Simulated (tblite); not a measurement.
Level: GFN2-xTB in tblite, geometry and Hessian alike; calculated harmonic values, unscaled, isolated species. Errors from tens to a few hundred cm⁻¹ against measured bands are possible. Modes of hydrogen on germanium and silicon can be 10 to 20 % off. One conformer each. Thermal functions are those of the rigid rotor and harmonic oscillator, without mixing of conformers.

**Question.** Order these by their zero-point energy, highest first (kcal/mol).
A. `CC[CH2][GeH2][SiH3]`
B. `CC(C)(C)/C=N/NC1CC1`
C. `CC(C)(C)[N+](=O)[O-]`
D. `C#C[C@@]1(C)CC[S@+](C)C1`
E. `O=CN[SiH2]O`
F. `COCC(=O)Cl`

**Answer.** B (143.1), D (116.1), C (83.2), A (82.0), F (48.6), E (40.9).

```csv
SMILES,atoms,mass (u),symmetry number,modes under 300 cm⁻¹,ZPE (kcal/mol),S translation (cal/(mol K)),S rotation,S vibration,S,Cp
CC(C)(C)/C=N/NC1CC1,26,140.13,1,10,143.1,40.7,30.1,38.5,109.3,46.9
C#C[C@@]1(C)CC[S@+](C)C1,22,141.07,1,9,116.1,40.8,29.3,29.3,99.3,42.8
CC(C)(C)[N+](=O)[O-],16,103.06,1,6,83.2,39.8,27.2,20.7,87.7,31.1
CC[CH2][GeH2][SiH3],17,149.99,1,7,82.0,41.0,28.7,30.3,100.0,36.3
COCC(=O)Cl,11,108.00,1,4,48.6,40.0,27.5,16.7,84.1,24.9
O=CN[SiH2]O,10,91.01,1,4,40.9,39.5,26.1,13.3,78.9,24.5
```

Entropies and Cp are for 298.15 K and 1 bar.

Run times: 3 of the runs behind this (GFN2-xTB harmonic vibrations; inputs of 10 to 22 atoms) took 0.28 to 1.2 s of wall time each, on one thread of various Arm Neoverse and Intel Xeon processors. The hosts were shared with other jobs, which can slow a run.
